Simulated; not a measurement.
Values are calculated unless marked as measured or tabulated.
Kinetic energies: the exact non-interacting value of the Kohn-Sham orbitals and orbital-free approximations, in hartree. Species: Ba [Xe] 6s2; Cu [Ar] 3d10 4s1; Fm93+ [He] 2s2 2p3; N3+ [He] 2s2; Cs [Xe] 6s1. Level of theory: non-relativistic Kohn-Sham, exchange-only LDA, spin-polarised, spherical densities, point nucleus (a radial shooting solver on a logarithmic mesh with Libxc functionals). Every spin shell is full or empty, so the densities are truly spherical. Functionals are evaluated on that one density, not self-consistently.

| functional | Ba | Cu | Fm93+ | N3+ | Cs |
|---|---|---|---|---|---|
| exact | 7874.73 | 1635.24 | 15807.7 | 50.4283 | 7545.28 |
| Thomas-Fermi | 7468.7 | 1529.5 | 14563 | 45.078 | 7155.0 |
| von Weizsacker | 3151.4 | 815.57 | 10533 | 45.312 | 3036.8 |
| TF + vW | 10620 | 2345.0 | 25096 | 90.390 | 10192 |
| TF + vW/9 | 7818.9 | 1620.1 | 15733 | 50.112 | 7492.5 |
| APBEK | 7880.7 | 1634.1 | 15805 | 50.142 | 7551.9 |
| Perdew 92 | 7819.5 | 1620.3 | 15736 | 50.122 | 7493.1 |
| Thakkar | 7823.6 | 1625.5 | 15768 | 50.228 | 7497.6 |
| LKT | 9316.9 | 2020.8 | 21436 | 76.166 | 8937.1 |
| PG1 | 9004.6 | 1940.5 | 20517 | 72.510 | 8636.3 |
| DePristo-Kress | 7863.1 | 1631.3 | 15733 | 49.450 | 7535.1 |

Time and hardware: 5 timed runs behind this took 0.07 to 0.26 s of wall time each (median 0.2 s), on one thread (processor not recorded).
